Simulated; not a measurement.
Ds11+, configuration [Xe] 4f14 5d9 5f14 6s2 6p6 (not the ground configuration). Method: scalar-relativistic Kohn-Sham, r2SCAN, spin-polarised, spherical densities, finite nucleus; open shells are filled with parallel spins first (spin-orbit coupling, left out, can overturn this in heavy ions); meta-GGA in the generalised Kohn-Sham scheme; Fermi nuclear charge, rms radius 6.05 fm (estimated from 0.836 A^(1/3) + 0.57 fm); computed with a radial shooting solver on a logarithmic mesh with Libxc functionals.

Unscreened Slater integrals over Kohn-Sham orbitals (cm^-1). They are taken over the spin-up orbitals.

F0(6p,6p): 175110
F2(6p,6p): 96970
F0(6p,5f): 202720
F2(6p,5f): 84629
G2(6p,5f): 39722
G4(6p,5f): 32380
F0(6p,6s): 188710
G1(6p,6s): 114300
F0(5f,5f): 273700
F2(5f,5f): 140560
F4(5f,5f): 94155
F6(5f,5f): 70152
F0(5f,6s): 230770
G3(5f,6s): 60176
F0(6s,6s): 208550

Time and hardware: the calculation behind this took 0.42 s of wall time on one thread (processor not recorded).
